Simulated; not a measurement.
Results of a calculation; reference values are marked as such.
Species: Ge+. Configuration: [Ar] 3d9.75 4s2 4p1 5s0.25 (fractional occupations, a model configuration). Level of theory: scalar-relativistic Kohn-Sham, exchange-only r2SCAN, spin-polarised, spherical densities, finite nucleus; open shells are filled with parallel spins first; meta-GGA in the generalised Kohn-Sham scheme; Fermi nuclear charge, rms radius 4.0742 fm (a radial shooting solver on a logarithmic mesh with Libxc functionals).

X-ray form factor f0, the Fourier transform of the density (f0(0) = 31):

sin(theta)/lambda (1/angstrom)  f0 (electrons)
0.05                                    30.387
0.1                                     28.994
0.15                                    27.294
0.2                                     25.489
0.25                                    23.719
0.3                                     22.039
0.4                                     18.943
0.5                                     16.167
0.6                                     13.753
0.8                                     10.171
1                                        8.044
1.25                                     6.617
1.5                                      5.770
2                                        4.443

Run time: the run behind this took 0.24 s (wall time) on one thread (processor not recorded).
